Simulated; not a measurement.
The holmium ion Ho4+, 63 electrons, occupied as [Xe] 4f9 (the NIST ground configuration).

Method: scalar-relativistic Kohn-Sham, PBE, spin-unpolarised, spherical densities, point nucleus; computed with a radial shooting solver on a logarithmic mesh with Libxc functionals.

Energy parts (Ry):
total: -25226.1334
kinetic: 27286.3182
electron-nucleus: -61576.6170
Hartree: 9600.8496
exchange-correlation: -536.6842

Orbitals (lengths in bohr, moments of r in powers of bohr; <r^-3> diverges for s and p1/2):
orbital	occ.	eigenvalue (Ry)	<r^-3>
1s	2	-4083.200	-
2s	2	-686.3496	-
2p	6	-608.4393	13550
3s	2	-156.5373	-
3p	6	-132.7349	2900
3d	10	-102.5502	386.4
4s	2	-34.17835	-
4p	6	-26.32356	657.0
4d	10	-15.71310	73.92
4f	9	-4.08952	11.10
5s	2	-7.14798	-
5p	6	-5.17616	97.90
5d	0	-2.79216	6.745
6s	0	-2.43864	-
6p	0	-1.92355	20.79

The highest occupied level is 4f at -55.641 eV. The density falls to 0.001 e/bohr^3 at r = 3.01 bohr.

The run behind this took 0.21 s on one thread (processor not recorded).
